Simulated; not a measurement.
The numbers below are computed, except where a source is named.
Species: Ni2+. Configuration: [Ar] 3d8 (the NIST ground configuration). Level of theory: scalar-relativistic Kohn-Sham, PBE, spin-polarised, spherical densities, finite nucleus; open shells are filled with parallel spins first; Fermi nuclear charge, rms radius 3.7757 fm (a radial shooting solver on a logarithmic mesh with Libxc functionals).

Local quantities along the radius. ELF = 1/(1 + alpha^2) is the electron localisation function; alpha = (tau - tau_W)/tau_unif compares the Pauli kinetic energy density with that of the uniform gas (summed over spins). tau is taken from the large components.

r (bohr)	ELF	alpha
0.004173	1.000	0.01860
0.004743	1.000	0.01930
0.005348	1.000	0.02011
0.006029	1.000	0.02109
0.006798	1.000	0.02230
0.007665	0.999	0.02377
0.008642	0.999	0.02557
0.009822	0.999	0.02797
0.01107	0.999	0.03078
0.01249	0.999	0.03431
0.01408	0.999	0.03880
0.01587	0.998	0.04460
0.01804	0.997	0.05277
0.02034	0.996	0.06308
0.02293	0.994	0.07709
0.02586	0.991	0.09653
0.02916	0.985	0.1241
0.03314	0.973	0.1672
0.03736	0.951	0.2277
0.04212	0.908	0.3180
0.0475	0.830	0.4530
0.05355	0.703	0.6494
0.06086	0.533	0.9361
0.06862	0.391	1.248
0.07737	0.305	1.509
0.08724	0.283	1.592
0.09836	0.322	1.450
0.1109	0.420	1.175
0.126	0.563	0.8808
0.1421	0.686	0.6762
0.1602	0.769	0.5481
0.1807	0.810	0.4849
0.2037	0.812	0.4809
0.2315	0.763	0.5580
0.261	0.636	0.7560
0.2943	0.429	1.153
0.3318	0.252	1.723
0.3741	0.190	2.062
0.4252	0.248	1.740
0.4794	0.413	1.192
0.5406	0.601	0.8149
0.6095	0.719	0.6253
0.6872	0.768	0.5493
0.781	0.772	0.5431
0.8806	0.741	0.5915
0.9929	0.674	0.6949
1.119	0.570	0.8680
1.262	0.437	1.135
1.423	0.301	1.526
1.617	0.183	2.116
1.824	0.108	2.875
2.056	0.061	3.909
2.318	0.033	5.385
2.614	0.017	7.668
2.971	0.007	11.87
3.35	0.003	19.28
3.777	0.001	34.28

On this mesh the ELF has minima near r = 0.087, 0.37 bohr, which separate the shells, and maxima near 0.20 (0.81), 0.78 (0.77).

Time and hardware: the run behind this took 0.2 s (wall time) on one thread (processor not recorded).
